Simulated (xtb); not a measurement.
C$_{5}$H$_{16}$N$_{3}$Si, charge -1, singlet, geometry from GFN2-xTB (a state made from the parent by changing its charge). Base run: GFN0-xTB (xtb).

Here is a job for xtb.
```
$ xtb mol.xyz --gfn 0 --chrg -1 --json

# file mol.xyz
25

C     -1.30702117     2.58946059    -0.62232149
N     -0.16451886     1.76225083    -0.39113517
Si    -0.10548757     0.30923329     0.38340390
N     -0.99601558    -1.05656584    -0.31869501
C     -2.35525750    -0.76248162    -0.61805728
C     -0.83689422    -2.37345290     0.22083121
N      1.52116406    -0.35079623     0.46263738
C      2.11288223    -0.70990260    -0.78781431
C      2.40573983     0.44570890     1.24339969
H     -2.13612046     2.45612031     0.09509102
H     -1.73885068     2.44004872    -1.63031022
H     -1.00586104     3.64909908    -0.56871364
H     -0.46828551     0.18627253     1.85463305
H     -3.00640858    -0.76954348     0.27983775
H     -2.77455775    -1.49044332    -1.33046460
H     -2.40596600     0.22855170    -1.05343091
H     -1.45931649    -2.54699354     1.11954290
H      0.20603715    -2.51336613     0.49137583
H     -1.12336539    -3.13334325    -0.52546730
H      2.99875200    -1.34825391    -0.62534354
H      1.38168260    -1.25869417    -1.37443241
H      2.43737977     0.16788816    -1.37041558
H      1.92162609     0.68574514     2.18629658
H      2.66708294     1.39517453     0.74813262
H      3.34189526    -0.09774427     1.45013616
```

The base run was repeated with changes; each row names its change, and settings that it needs were set with it.

| change | ΔE vs base (kcal/mol) | HOMO-LUMO gap (eV) |
|---|---|---|
| base | 0.000 | 5.72 |
| acc = 30 | 0.000 | 5.72 |
| acc = 1000 | 0.000 | 5.72 |
| etemp = 3000 | -0.001 | 5.72 |
